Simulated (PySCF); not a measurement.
Problem. Give a PBE0-D3(BJ)/def2-SVP geometry of In(TeMe2)H3, `[H][In]([H])([H])<-[Te](C)C`.

Solution. 
```xyz
13
C2H9InTe angstrom
In     0.6397    0.9037   -2.0699
Te     0.5804    0.7587    0.9356
C      0.9881   -1.3476    0.9890
C     -1.5519    0.5243    0.9941
H      0.4677   -1.8214    0.1467
H      0.6589   -1.7617    1.9501
H      2.0728   -1.4741    0.8761
H     -1.8520   -0.1380    0.1719
H     -1.8515    0.1150    1.9669
H     -1.9937    1.5188    0.8497
H      2.3599    0.8707   -2.3249
H     -0.2376    2.3962   -2.2495
H     -0.2502   -0.5969   -2.2136
```

Orientation and origin are arbitrary. Atoms count from 1 in this order. In1 (indium bonded to Te and 3 H) has angles from 91.8° to 120.0°. Te2 (tellurium bonded to 2 C and In) is pyramidal (angles 94.6°, 93.9° and 93.0°, sum 281.5°, 1.26 Å off the plane of its three neighbours).

Bonds between heavy atoms (Å): In1–Te2 3.010, Te2–C3 2.146, Te2–C4 2.146.

Theory: PBE0-D3(BJ)/def2-SVP geometry optimisation, gas phase, def2 core potentials past Kr in PySCF.

Point group: near Cs, missed by 0.32 Å at most; the miss may be what the optimiser left on a soft mode. Whether it is a minimum is left open (no frequencies).

Timing: the PBE0-D3(BJ)/def2-SVP geometry optimisation behind this (13 atoms in its input) took 2.8 min on one thread of Arm Neoverse N1, with a peak memory of 0.48 GiB. The host was shared with other jobs, which can slow a run.
